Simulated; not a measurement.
Frontier orbitals of `BOC(F)Cl`.

Charge 0, multiplicity 1. The structure was optimised at the PBE0-D4/def2-TZVP level. It is one conformer, not always the lowest. Basis def2-TZVPP, the Gaussian-basis code of the program.

| functional | HOMO (eV) | LUMO (eV) | gap (eV) |
| --- | --- | --- | --- |
| PBE | -7.86 | -2.23 | 5.63 |
| PBE0 | -9.32 | -1.21 | 8.11 |
| CAM-B3LYP | -10.76 | -0.14 | 10.62 |
| LC-ωPBE | -12.21 | 1.11 | 13.32 |
| ωB97M-V | -11.66 | 0.72 | 12.38 |

A quarter of exact exchange (PBE0) shifts PBE's HOMO by −1.46 eV and its LUMO by +1.02 eV; full exchange at long range (ωB97M-V) shifts them by −3.80 and +2.94 eV. The gap opens from 5.63 to 12.37 eV, since occupied levels lose self-interaction and empty ones feel all the electrons. A positive LUMO is unbound and depends on the basis.

LC-ωPBE has ω = 0.4 bohr⁻¹.

Wall times of runs on this molecule (8 atoms): LC-wPBE/def2-TZVPP single point, 3.5 s; PBE0-D4/def2-TZVP vibrational analysis, 2.7 min. They ran on 2 threads of Arm Neoverse V1. The hosts were shared, so the times are rough. The program was a development build.
